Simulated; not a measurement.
CH2I2, triplet, at the geometry of the source list (a higher spin typed on purpose: for a closed-shell molecule this is an excited state) (core potentials on I); CAM-B3LYP/def2-SVP.

A correct input:

The program was given this input:
Input:
```yaml
crystal:
  periodic: [false, false, false]
  atoms:
    - {symbol: I, position_ang: [-1.79350000, 0.95800000, -0.02460000]}
    - {symbol: C, position_ang: [-0.00220000, -0.21880000, 0.00700000]}
    - {symbol: I, position_ang: [1.81210000, 0.92210000, -0.03590000]}
    - {symbol: H, position_ang: [-0.00510000, -0.80190000, 0.92030000]}
    - {symbol: H, position_ang: [-0.01130000, -0.85940000, -0.86690000]}
basis:
  gaussian:
    orbitals: def2-SVP
hamiltonian:
  xc: cam_b3lyp
magnetization: {spin_polarized: true, initial_magnetization: 2}
```

It converges to -634.49921 Eh.

Edit:
```diff
 magnetization: {spin_polarized: true, initial_magnetization: 2}
+scf: {max_iter: 200}
```

**Question.** What does the program do after this edit?

**Answer.** A plane-wave key was typed in a Gaussian-basis run. The program stops before any SCF cycle: `Error: invalid value for 'basis.gaussian': such a run doesn't read scf.max_iter; remove what it names`.

Edit:
```diff
 magnetization: {spin_polarized: true, initial_magnetization: 2}
+accuracy: tight
```

**Question.** What does the program do after this edit?

**Answer.** accuracy has a value that isn't offered. The program stops before any SCF cycle: `Error: YAML parse error: error: line 15 column 1: unknown variant 'tight', expected one of low, medium, high`.

Edit:
```diff
 crystal:
-  periodic: [false, false, false]
+  periodic: [true, true, true]
   atoms:
```

**Question.** What does the program do after this edit?

**Answer.** periodic was left true beside a Gaussian basis. The program stops before any SCF cycle: `Error: YAML parse error: error: line 2 column 3: crystal: missing field 'lattice' (a structure is typed as 'lattice' and 'atoms', a molecule's as 'atoms' in Å alone, or read from a run's directory, 'checkpoint')`.

Edit:
```diff
 magnetization: {spin_polarized: true, initial_magnetization: 2}
+total_charge: 0.5
```

**Question.** Predict the outcome of the edited job.

**Answer.** The charge isn't a whole number. The program stops before any SCF cycle: `Error: invalid value for 'total_charge': a molecule in open space takes a whole number`.
